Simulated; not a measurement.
Reactions of `[NH2][Ti]([NH2])([NH2])[NH2]`.

Isolated molecules relaxed with PBE0-D4/def2-TZVP; ΔE leaves out vibrations. CCSD(T)/CBS adds triple-zeta CCSD(T) − MP2 to the extrapolated MP2 energy (def2 sets, frozen cores). This one scheme is used for every species. DFT in def2-TZVPP. def2 core potentials past Kr. For Br, In, Mo, Ti outer-core shells are correlated without core-valence functions, which leaves a few kJ/mol of doubt a bond. Scalar relativity is left out up to krypton. Each species was taken in one conformer, which may not be the lowest.

```csv
reaction,B97M-V (kJ/mol),RPA@PBE/def2-TZVPP (kJ/mol),B2PLYP (kJ/mol),CCSD(T)/CBS(def2) (kJ/mol)
`[NH2][Ti]([NH2])([NH2])[NH2]` + `[NH]=[Mo](=[NH])([F])[Cl]` → `[NH2][Ti]([NH2])([NH2])[F]` + `[NH]=[Mo](=[NH])([NH2])[Cl]`,-71,-74,-75,-72
`[NH2][Ti]([NH2])([NH2])[NH2]` + HCl → `[NH2][Ti]([NH2])([NH2])[Cl]` + NH₃,-122,-106,-117,-111
`[NH2][Ti]([NH2])([NH2])[NH2]` + `[OH][In]([F])[Br]` → `[NH2][Ti]([NH2])([NH2])[F]` + `[NH2][In]([OH])[Br]`,-81,-85,-85,-79
`[NH2][Ti]([NH2])([NH2])[NH2]` + CH₃OH → `C[O][Ti]([NH2])([NH2])[NH2]` + NH₃,-82,-77,-80,-75
`[NH2][Ti]([NH2])([NH2])[NH2]` + `CNC` → `C[N](C)[Ti]([NH2])([NH2])[NH2]` + NH₃,-16,-19,-12,-20
`[NH2][Ti]([NH2])([NH2])[NH2]` + `C[N](C)[InH][OH]` → `C[N](C)[Ti]([NH2])([NH2])[NH2]` + `[NH2][InH][OH]`,-16,-16,-15,-16
`[NH2][Ti]([NH2])([NH2])[NH2]` + H–F → `[NH2][Ti]([NH2])([NH2])[F]` + NH₃,-135,-118,-126,-112
```

Largest T1 diagnostic: 0.025, for `[NH2][Ti]([NH2])([NH2])[Cl]`.

Wall times of runs on species here (2 to 19 atoms): PBE0-D4/def2-TZVPP single point (16 runs), 0.15 to 21 s each on 2 to 4 threads, plus one NVIDIA H100 GPU for 4 of the runs; PBE0-D4/def2-TZVP vibrational analysis (14 runs), 1.2 s to 3.1 min each on 2 to 4 threads, plus one NVIDIA H100 GPU for 4 of the runs. They ran on AMD EPYC 7R13 or Arm Neoverse V1 (where recorded). Some hosts and some GPUs were shared with other jobs. The program was a development build.
